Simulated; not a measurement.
Ligand exchange: C2H9FSi2 + C2HAlF2 → CH6F2Si2 + C3H4AlF

Species: C2H9FSi2 `C[SiH2][SiH](C)F`, singlet; C2HAlF2 `C#[C][Al]([F])[F]`, singlet; CH6F2Si2 `C[SiH2][SiH](F)F`, singlet; C3H4AlF `C#[C][Al]([CH3])[F]`, singlet. The partners trade CH3 for F: Si–CH3 and Al–F bonds give way to Si–F and Al–CH3.

Shapes, held fixed at every level: PBE0-D4/def2-TZVP. Flexible molecules stand in one conformer, not always the lowest. Programs: an electronic-structure code. Electronic energies: no zero-point or thermal term.

Problem. Estimate ΔE of this reaction.

Solution. The highest level, CCSD(T)/CBS estimate, gives ΔE = +34.6 kJ/mol; the levels span +28.5 to +34.6. The column of differences is taken from that level and isn't an error. No measured value is set beside it here. The CBS estimate extrapolates MP2 from def2-TZVPP and def2-QZVPP and adds CCSD(T) − MP2 in the triple-zeta set, cores frozen. Core time is wall time times threads, on shared x86 and Arm servers, and rough.

```
               level                    kind  ΔE (kJ/mol)  less CCSD(T)/CBS estimate core time (sum over the molecules)
       HF/def2-TZVPP            Hartree–Fock        +28.5                       -6.1                                  –
r2SCAN-D4/def2-TZVPP                meta-GGA        +32.6                       -2.0                               41 s
  PBE0-D4/def2-TZVPP           global hybrid        +32.5                       -2.1                               31 s
  wB97M-V/def2-TZVPP  range-separated hybrid        +29.8                       -4.8                            1.7 min
  wB97X-V/def2-TZVPP  range-separated hybrid        +31.3                       -3.3                               76 s
  CCSD(T)/def2-TZVPP   coupled cluster or CI        +34.6                        0.0                             28 min
CCSD(T)/CBS estimate   coupled cluster or CI        +34.6                        0.0                             32 min
```

Time and hardware: 23 of the runs behind this (inputs of 6 to 14 atoms) needed 1.4 s to 4.3 min of wall time each (median 6.5 s), on 2 to 4 threads of AMD EPYC 9R45 (where recorded). Of these: PBE0-D4/def2-TZVPP single point (4 runs), 1.4 to 3.3 s each; wB97X-V/def2-TZVPP single point (4 runs), 3 to 7.5 s each; wB97M-V/def2-TZVPP single point (4 runs), 4.3 to 11 s each; PBE0-D4/def2-TZVP vibrational analysis (3 runs), 64 s to 1.8 min each. This isn't a like-for-like benchmark. Some hosts were shared, so the times are rough. The program was a development build.
